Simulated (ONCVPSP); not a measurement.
# PBEsol ONCV dataset for radium, scalar-relativistic all-electron reference.

ONCVPSP 4.0.1 was run on this input:

```
# ATOM AND REFERENCE CONFIGURATION
# atsym  z   nc   nv     iexc    psfile
  Ra 88.00   15    1  -116133      upf
#
#   n    l    f
    1    0    2.00
    2    0    2.00
    2    1    6.00
    3    0    2.00
    3    1    6.00
    3    2   10.00
    4    0    2.00
    4    1    6.00
    4    2   10.00
    4    3   14.00
    5    0    2.00
    5    1    6.00
    5    2   10.00
    6    0    2.00
    6    1    6.00
    7    0    1.00
#
# PSEUDOPOTENTIAL AND OPTIMIZATION
# lmax
    2
#
#   l,   rc,      ep,       ncon, nbas, qcut
    0    3.15    0.00    4    7    2.40
    1    2.75    0.22    3    7    2.80
    2    2.95    0.22    4    8    2.90
#
# LOCAL POTENTIAL
# lloc, lpopt,  rc(5),   dvloc0
    4    2    2.60    4.00
#
# VANDERBILT-KLEINMAN-BYLANDER PROJECTORs
# l, nproj, debl
    0    2    3.70
    1    1    0.80
    2    2    2.00
#
# MODEL CORE CHARGE
# icmod, fcfact, rcfact
    3    2.75    1.35
#
# LOG DERIVATIVE ANALYSIS
# epsh1, epsh2, depsh
   -2.00    5.00    0.02
#
# OUTPUT GRID
# rlmax, drl
    6.00    0.01
#
# TEST CONFIGURATIONS
# ncnf
    4
# nvcnf
#   n    l    f
    1
    7    0    2.00
#
    1
    7    0    1.50
#
    2
    7    0    1.00
    7    1    1.00
#
    2
    7    0    1.00
    6    2    1.00
#
```

Command:

```bash
oncvpsp.x < Ra.dat > Ra.out
```

The program printed (shortened: citation, most of the input echo, consistency checks and plot data are left out):

```
ONCVPSP  (Optimized Norm-Conservinng Vanderbilt PSeudopotential)
scalar-relativistic version 4.0.1

#   n    l    f        energy (Ha)
    1    0    2.00    -3.8298501E+03
    2    0    2.00    -7.0401853E+02
    2    1    6.00    -5.9300545E+02
    3    0    2.00    -1.7478684E+02
    3    1    6.00    -1.4361763E+02
    3    2   10.00    -1.1477866E+02
    4    0    2.00    -4.3027380E+01
    4    1    6.00    -3.2833506E+01
    4    2   10.00    -2.1970740E+01
    4    3   14.00    -1.0227030E+01
    5    0    2.00    -9.1205836E+00
    5    1    6.00    -6.0747493E+00
    5    2   10.00    -2.7530583E+00
    6    0    2.00    -1.4967081E+00
    6    1    6.00    -8.1724467E-01
    7    0    1.00    -2.8346222E-01

Reference configufation results
  iterations    25
  all-electron total energy (Ha)   -2.49678038D+04

Begin loop to  construct optimized pseudo wave functions
and semi-local pseudopoentials for all angular momenta

   Wellstate for l =  0  n = 11
     eigenvalue =   3.4165
     asymptotic potential =   3.9165
     half-point radius =  5.7781

Calculating optimized projector #   1

 for l=   0

    Fraction of norm inside rc  0.189832
    Optimizing pswf for qcut=   2.41 a_B^-1,  ecut=   2.89 Ha

optimize: ERROR ps0norm > uunorm, code will stop
```

The run stopped because the continuity conditions at rc already need more norm inside rc than the all-electron wave has, so norm conservation cannot be met.

The run took about 0.52 s on one core of a shared server CPU.
